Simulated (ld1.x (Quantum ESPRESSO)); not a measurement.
# Lu (Z = 71): excitation energies, all-electron against PAW

* Element: lutetium
* Generator: ld1.x (Quantum ESPRESSO) 7.5
* Type: PAW
* Functional: LDA (PZ)
* Relativity: scalar-relativistic
* Frozen core: [Kr] 4d10 4f14
* Valence charge: 11
* Reference configuration: 5s2 5p6 5d1.5 6s1.5 6p0
* Partial waves: 5s (bound): rcut 1.65, rcutus 2.25 bohr; 6s (bound): rcut 1.65, rcutus 2.25 bohr; 5p (bound): rcut 1.85, rcutus 2.10 bohr; 6p (bound, empty): rcut 1.85, rcutus 2.10 bohr; 5d (bound): rcut 2.65, rcutus 3.25 bohr; 5d channel at 1.65 Ry: rcut 2.65, rcutus 3.25 bohr
* Local potential: all-electron potential smoothed inside 1.60 bohr (lloc = -2)
* Core correction: Bessel-smoothed model core inside 1.95 bohr
* Augmentation charge: BESSEL, radius 1.55 bohr

Energies are relative to the spin-unpolarised reference configuration 5s2 5p6 5d1.5 6s1.5 6p0; without spin polarisation the order of configurations can differ from experiment. Not all tests gave a result: test run stopped at test 6 of 9 (negative rho).

Its overlap operator is not positive definite in a basis up to 400 Ry (lowest eigenvalue p -0.03), so the file is unfit for use: the generalised eigenproblem breaks down once the basis is large enough, and its test numbers describe a broken file.

| valence configuration | charge | ΔE all-electron (eV) | error AE − PS (meV) |
| --- | --- | --- | --- |
| 5s2 5p6 5d1 6s2 6p0 | 0 | -1.475 | +0.7 |
| 5s2 5p6 5d1 6s1 6p0 | +1 | 6.106 | -6.3 |
| 5s2 5p6 5d1 6s0 6p0 | +2 | 19.678 | -34 |
| 5s2 5p6 5d1 6s0 6p1 | +1 | 10.479 | -13 |
| 5s2 5p6 5d2 6s0 6p0 | +1 | 8.645 | -5.1 |

The ghost test of this file was not conclusive.

Cost: the calculation behind this took 2.1 s of wall time on one thread (processor not recorded).
